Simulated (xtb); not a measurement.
xtb input (GFN2-xTB):

```bash
xtb mol.xyz --gfn 2 --ohess tight --chrg -1 --uhf 1
```
mol.xyz:
```
3

Al    -0.84519124    -0.83896802    -0.76646941
O      0.13856155     0.12513218     0.14790040
H      0.73394737     0.72590416     0.60455854
```

Output:

```
           -------------------------------------------------
          |                Calculation Setup                |
           -------------------------------------------------

           -------------------------------------------------
          |                 G F N 2 - x T B                 |
           -------------------------------------------------

        Reference                      10.1021/acs.jctc.8b01176
      * Hamiltonian:
        H0-scaling (s, p, d)           1.850000    2.230000    2.230000
        zeta-weighting                 0.500000
      * Dispersion:
        s8                             2.700000
        a1                             0.520000
        a2                             5.000000
        s9                             5.000000
      * Repulsion:
        kExp                           1.500000    1.000000
        rExp                           1.000000
      * Coulomb:
        alpha                          2.000000
        third order                    shell-resolved
        anisotropic                    true
        a3                             3.000000
        a5                             4.000000
        cn-shift                       1.200000
        cn-exp                         4.000000
        max-rad                        5.000000

          ...................................................
          :                      SETUP                      :
          :.................................................:
          :  # basis functions                  15          :
          :  # atomic orbitals                  14          :
          :  # shells                            6          :
          :  # electrons                        11          :
          :  max. iterations                   250          :
          :  Hamiltonian                  GFN2-xTB          :
          :  restarted?                      false          :
          :  GBSA solvation                  false          :
          :  PC potential                    false          :
          :  electronic temp.          300.0000000     K    :
          :  accuracy                    1.0000000          :
          :  -> integral cutoff          0.2500000E+02      :
          :  -> integral neglect         0.1000000E-07      :
          :  -> SCF convergence          0.1000000E-05 Eh   :
          :  -> wf. convergence          0.1000000E-03 e    :
          :  Broyden damping             0.4000000          :
          :  net charge                         -1          :
          :  unpaired electrons                  1          :
          ...................................................

 iter      E             dE          RMSdq      gap      omega  full diag
   1     -5.6499214 -0.564992E+01  0.853E+00    0.00       0.0  T
   2     -5.7077663 -0.578449E-01  0.823E+00    0.01       1.0  T
   3     -5.7136936 -0.592728E-02  0.805E+00    0.01       1.0  T
   4     -5.7111780  0.251556E-02  0.638E+00    0.01       1.0  T
   5     -5.7154565 -0.427844E-02  0.402E+00    0.04       1.0  T
   6     -5.7142253  0.123113E-02  0.223E+00    0.01       1.0  T
[...]
 q only:        0.833       0.834       0.754
   full:        1.149       1.146       1.030       4.886
molecular quadrupole (traceless):
                xx          xy          yy          xz          yz          zz
 q only:       -0.146      -2.020      -0.127      -1.808      -1.800       0.273
  q+dip:       -0.179      -2.520      -0.158      -2.258      -2.249       0.337
   full:       -0.086      -1.433      -0.089      -1.295      -1.296       0.174

           -------------------------------------------------
          |                Geometry Summary                 |
           -------------------------------------------------

      molecular mass/u    :       43.9888842
   center of mass at/Å    :       -0.4819866      -0.4819408      -0.4348795
  moments of inertia/u·Å² :        0.1848839E-07   0.3851403E+02   0.3851403E+02
rotational constants/cm⁻¹ :        0.9117954E+09   0.4377011E+00   0.4377011E+00

 * 1 selected distances

     #   Z          #   Z                                           value/Å
     2   8 O        3   1 H                                       0.9595594 (max)

 * 1 distinct bonds (by element types)

   Z      Z             #   av. dist./Å        max./Å        min./Å
   1 H    8 O           1     0.9595594     0.9595594     0.9595594

           -------------------------------------------------
          |               Frequency Printout                |
           -------------------------------------------------
 vibrational frequencies (cm⁻¹)
eigval :        0.00     0.00     0.00     0.00     0.00   244.97
eigval :      245.04   509.49  3442.05
 reduced masses (amu)
   1: 17.93   2: 18.27   3: 22.39   4: 22.60   5: 22.92   6:  3.13   7:  3.13   8: 19.72
   9:  1.87
 IR intensities (km·mol⁻¹)
   1:  0.71   2:  0.94   3: 22.16   4: 22.32   5: 22.55   6: 72.56   7: 72.48   8: 85.70
   9:430.29
 Raman intensities (Ä⁴*amu⁻¹)
   1:  0.00   2:  0.00   3:  0.00   4:  0.00   5:  0.00   6:  0.00   7:  0.00   8:  0.00
   9:  0.00
 output can be read by thermo (or use thermo option).
 writing <g98.out> molden fake output.
 recommended (thermochemical) frequency scaling factor: 1.0
           -------------------------------------------------
          |             Thermodynamic Functions             |
           -------------------------------------------------

cin symmetry found (for desy threshold:  0.10E+00) used in thermo

          ...................................................
          :                      SETUP                      :
          :.................................................:
          :  # frequencies                           4      :
          :  # imaginary freq.                       0      :
          :  linear?                              true      :
          :  only rotor calc.                    false      :
          :  symmetry                              cin      :
          :  rotational number                       1      :
          :  scaling factor                  1.0000000      :
          :  rotor cutoff                   50.0000000 cm⁻¹ :
          :  imag. cutoff                  -20.0000000 cm⁻¹ :
          :.................................................:

    mode    ω/cm⁻¹     T·S(HO)/kcal·mol⁻¹    T·S(FR)/kcal·mol⁻¹   T·S(vib)
   ------------------------------------------------------------------------
       1    244.97    -0.52668 ( 99.83%)    -0.58500 (  0.17%)    -0.52678
       2    245.04    -0.52653 ( 99.83%)    -0.58491 (  0.17%)    -0.52663
   ------------------------------------------------------------------------

   temp. (K)  partition function   enthalpy   heat capacity  entropy
                                   cal/mol     cal/K/mol   cal/K/mol   J/K/mol
 298.15  VIB   2.27                  755.691      4.768      4.168
         ROT   473.                  592.502      1.987     14.229
         INT  0.108E+04             1348.193      6.756     18.397
         TR   0.282E+27             1481.254      4.968     37.253
Note: The following floating-point exceptions are signalling: IEEE_DENORMAL
normal termination of xtb
         TOT                        2829.4465    11.7239    55.6501   232.8402

       T/K    H(0)-H(T)+PV         H(T)/Eh          T*S/Eh         G(T)/Eh
   ------------------------------------------------------------------------
    298.15    0.450901E-02    0.146276E-01    0.264412E-01   -0.118136E-01
   ------------------------------------------------------------------------

         :::::::::::::::::::::::::::::::::::::::::::::::::::::
         ::                  THERMODYNAMIC                  ::
         :::::::::::::::::::::::::::::::::::::::::::::::::::::
         :: total free energy          -5.704254679394 Eh   ::
         ::.................................................::
         :: total energy               -5.692441120314 Eh   ::
         :: zero point energy           0.010118605243 Eh   ::
         :: G(RRHO) w/o ZPVE           -0.021932164323 Eh   ::
         :: G(RRHO) contrib.           -0.011813559080 Eh   ::
         :::::::::::::::::::::::::::::::::::::::::::::::::::::

optimized geometry written to: xtbopt.xyz

           -------------------------------------------------
          | TOTAL ENERGY               -5.692441120314 Eh   |
          | TOTAL ENTHALPY             -5.677813504991 Eh   |
          | TOTAL FREE ENERGY          -5.704254679394 Eh   |
          | GRADIENT NORM               0.000055088867 Eh/α |
          | HOMO-LUMO GAP               0.000000213875 eV   |
           -------------------------------------------------

------------------------------------------------------------------------
------------------------------------------------------------------------
 total:
 SCF:
 ANC optimizer:
 analytical hessian:
```
